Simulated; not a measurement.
The numbers below are computed, except where a source is named.
Fm+, configuration [Hg] 5f12.25 6p5.75 7s1 (fractional occupations, a model configuration).

Level of theory: scalar-relativistic Kohn-Sham, r2SCAN, spin-polarised, spherical densities, finite nucleus; open shells are filled with parallel spins first (spin-orbit coupling, left out, can overturn this in heavy ions); meta-GGA in the generalised Kohn-Sham scheme; Fermi nuclear charge, rms radius 5.89 fm (estimated from 0.836 A^(1/3) + 0.57 fm) (a radial shooting solver on a logarithmic mesh with Libxc functionals).

Energy parts (eV):
total: -944139.58
kinetic: 1153648.66
electron-nucleus: -2429590.36
Hartree: 346780.72
exchange-correlation: -14978.59

Orbitals (lengths in bohr, moments of r in powers of bohr):
orbital  occ.  eigenvalue (eV)   <1/r>       <r^4>
1s up       1        -142717.2   143.7   1.240e-07
1s down     1        -142717.2   143.7   1.240e-07
2s up       1        -27622.14   33.97  0.00001624
2s down     1        -27622.13   33.97  0.00001623
2p up       3        -22201.56   26.92  0.00001626
2p down     3        -22201.54   26.92  0.00001626
3s up       1        -7175.579   12.41   0.0005701
3s down     1        -7175.217   12.42   0.0005700
3p up       3        -5695.038   10.46   0.0007309
3p down     3        -5694.651   10.46   0.0007309
3d up       5        -4569.108   9.591   0.0005733
3d down     5        -4568.807   9.591   0.0005732
4s up       1        -1926.030   5.436     0.01103
4s down     1        -1925.847   5.435     0.01103
4p up       3        -1442.818   4.674     0.01603
4p down     3        -1442.701   4.673     0.01603
4d up       5        -1011.616   4.212     0.01975
4d down     5        -1011.466   4.211     0.01974
4f up       7        -576.2721   3.868     0.02014
4f down     7        -575.9621   3.868     0.02012
5s up       1        -447.6207   2.499      0.1827
5s down     1        -446.6451   2.502      0.1820
5p up       3        -293.8859   2.126      0.3094
5p down     3        -292.5725   2.129      0.3082
5d up       5        -146.2017   1.788      0.5976
5d down     5        -144.6510   1.791      0.5966
5f up       7         -12.1752   1.212       5.813
5f down  5.25         -10.6622   1.206       6.173
6s up       1         -68.3679   1.057       4.548
6s down     1         -66.9980   1.053       4.609
6p up       3         -32.9151  0.8061       13.10
6p down  2.75         -31.8715  0.8034       12.89
7s up       1         -10.0418  0.3536       281.0
7s down     0          -8.3107  0.3485       343.0

The highest occupied level is 7s up at -10.042 eV. The electron density at the nucleus is 1.368e+07 e/bohr^3 (large components only). Summed over all electrons, <r^2> = 66.85 bohr^2, which gives a Langevin (diamagnetic) susceptibility term of -52.9 x 10^-6 cm^3/mol. Spin moment in Bohr magnetons: 3.

The run behind this took 0.44 s of wall time on one thread of Arm Neoverse N1. The host was shared with other jobs, which can slow a run.
